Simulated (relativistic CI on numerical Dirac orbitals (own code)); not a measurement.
**Bh LIII: q coefficients and field-shift factors**

Computed by Dirac-Coulomb-Breit CI, orbitals from a KLI potential per configuration, derivatives by finite differences, unscaled Slater integrals, QED left out (own radial code, finite nucleus).

Configuration list (outside the closed core [Ar] 3d10 4p6 4d10): 4s²4f⁹, 4s4f¹⁰, 4f¹¹, 4f¹⁰5s, 4f⁹5s². Levels of other configurations are missing.

With x = (α/α₀)² − 1 an excitation energy changes as ω = ω₀ + qx; K = 2q/ω₀ is the relative enhancement. Terms are leading LS components, so labels can repeat. The field-shift factor is F = δν/δ⟨r²⟩ for the transition from the lowest level.

Lowest level 4s²4f⁹ ⁴I°15/2.

```
         Level  ω₀ (cm⁻¹)  q (cm⁻¹)       K  F (GHz/fm²)
 4s²4f⁹ ⁴F°9/2      42279      2762   0.131         2.49
4s²4f⁹ ⁴G°11/2      58226      8657   0.297         4.79
 4s²4f⁹ ²P°3/2      75813      3002  0.0792         4.14
 4s²4f⁹ ²D°5/2     130129     14770   0.227         9.76
 4s²4f⁹ ²F°7/2     152520     34100   0.447         15.1
4s²4f⁹ ⁶H°13/2     223058    235800    2.11         64.5
4s²4f⁹ ⁶H°15/2     233075    221000     1.9           62
4s²4f⁹ ⁶F°11/2     252500    239400     1.9         66.8
 4s²4f⁹ ⁴F°7/2     259445    235700    1.82         66.1
 4s²4f⁹ ⁶F°9/2     263110    239500    1.82         67.2
4s²4f⁹ ⁴K°17/2     268037    218600    1.63         63.8
4s²4f⁹ ⁴M°21/2     273075    215000    1.57           64
4s²4f⁹ ⁴L°19/2     276524    216600    1.57         64.2
 4s²4f⁹ ⁴D°1/2     281224    236300    1.68         67.3
 4s²4f⁹ ⁴D°5/2     287833    239300    1.66         68.4
4s²4f⁹ ⁴H°13/2     304938    227700    1.49         67.5
4s²4f⁹ ²I°11/2     311188    227600    1.46         67.6
 4s²4f⁹ ²H°9/2     314519    230000    1.46         68.1
 4s²4f⁹ ⁴G°5/2     322152    246700    1.53         71.9
4s²4f⁹ ²K°15/2     325502    222600    1.37         67.8
 4s²4f⁹ ⁴P°3/2     327762    234600    1.43         69.6
 4s²4f⁹ ²H°9/2     336441    228300    1.36         69.2
 4s²4f⁹ ²F°7/2     337965    232700    1.38         69.9
```

At this charge energies of transitions that change n are usually good to better than 1 %, and those within a shell (Δn = 0) to a few per cent.
